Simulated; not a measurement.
Spin states of FeH2, started bent 150. Each multiplicity (3, 5, 7) was relaxed separately, from its own PBE0/def2-TZVP geometry; that of the triplet:

```xyz
3

Fe    -0.0001    -0.0461    -0.6316
H      1.2075     0.0045     0.3171
H     -1.2075     0.0415     0.3145
```

Charge 0. Energies are electronic, without zero-point terms. Runs at multiplicity 1 are not shown (unconverged, doubtful or too high), so this orders the listed states alone. The multiplicity alone is fixed; the spatial state is the one that the search reached.

Results with frozen-core CCSD(T)/def2-TZVP (unrestricted):

| state | ΔE (kcal/mol) | <S²> of the reference | point group | bonding | Hessian |
|---|---|---|---|---|---|
| triplet | 25.7 | 3.01 | D∞h | same bonds, linear | minimum |
| quintet | 0.0 | 6.03 | D∞h | same bonds, linear | minimum |
| septet | 57.1 | 12.02 | C2v | same bonds, bent, 85° | minimum |

- triplet: distances Fe1–H2 1.656 Å, Fe1–H3 1.656 Å; angles at Fe1 180°.
- quintet: distances Fe1–H2 1.654 Å, Fe1–H3 1.654 Å; angles at Fe1 180°.
- septet: distances Fe1–H2 1.656 Å, Fe1–H3 1.656 Å; angles at Fe1 85°.

Frozen core orbitals: 5, fewer than the noble-gas cores hold.
triplet: <S²> of the reference determinant is 3.01 against 2.00 for a pure state, so the energy is that of a mixture of spin states.
